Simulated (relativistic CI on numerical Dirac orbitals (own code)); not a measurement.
## Am61+: q coefficients

Computed by Dirac-Coulomb-Breit CI, orbitals from a KLI potential per configuration, derivatives by finite differences, unscaled Slater integrals, QED left out (own radial code, finite nucleus).

CI space (outside the closed core [Ar] 3d10): 4s2.4p4, 4s2.4p3.4d, 4s.4p5, 4s2.4p2.4d2, 4p6, 4s2.4p3.4f, 4s.4p4.4d, 4s2.4p2.4f2. Levels of other configurations are missing.

With x = (α/α₀)² − 1 an excitation energy changes as ω = ω₀ + qx; K = 2q/ω₀ is the relative enhancement. Terms are leading LS components, so labels can repeat.

Lowest level 4s2.4p4 3P_2.

| Level | ω₀ (cm⁻¹) | q (cm⁻¹) | K |
| --- | --- | --- | --- |
| 4s2.4p4 1S_0 | 104820 | 4655 | 0.0888 |
| 4s2.4p3.4d 3D°_2 | 1898478 | 123000 | 0.13 |
| 4s2.4p3.4d 3P°_0 | 1935814 | 124700 | 0.129 |
| 4s2.4p3.4d 3D°_1 | 1946373 | 133600 | 0.137 |
| 4s2.4p3.4d 3F°_3 | 1948242 | 126500 | 0.13 |
| 4s2.4p3.4d 3F°_4 | 2509336 | 739700 | 0.59 |
| 4s2.4p3.4d 3D°_2 | 2567794 | 771000 | 0.6 |
| 4s2.4p3.4d 3D°_3 | 2692537 | 761500 | 0.566 |
| 4s2.4p3.4d 3D°_1 | 2738613 | 766900 | 0.56 |
| 4s2.4p4 3P_1 | 2924394 | 4.208e+06 | 2.88 |
| 4s2.4p4 1D_2 | 2973852 | 4.199e+06 | 2.82 |
| 4s2.4p2.4d2 3F_2 | 3798895 | 272900 | 0.144 |
| 4s2.4p2.4d2 3P_0 | 3908101 | 281900 | 0.144 |
| 4s.4p5 3P°_2 | 4309377 | 4.547e+06 | 2.11 |
| 4s2.4p2.4d2 3F_3 | 4448947 | 898600 | 0.404 |
| 4s.4p5 1P°_1 | 4460825 | 4.533e+06 | 2.03 |
| 4s2.4p2.4d2 1G_4 | 4476656 | 864300 | 0.386 |
| 4s2.4p2.4d2 3P_2 | 4499328 | 904000 | 0.402 |
| 4s2.4p2.4d2 3P_1 | 4531952 | 920200 | 0.406 |
| 4s2.4p3.4f 3F_3 | 4663411 | 809300 | 0.347 |
| 4s2.4p3.4f 3F_2 | 4702724 | 806100 | 0.343 |
| 4s2.4p3.4f 3D_1 | 4723478 | 794000 | 0.336 |
| 4s2.4p3.4f 3G_4 | 4758692 | 844700 | 0.355 |

At this charge energies of transitions that change n are usually good to better than 1 %, and those within a shell (Δn = 0) to a few per cent.
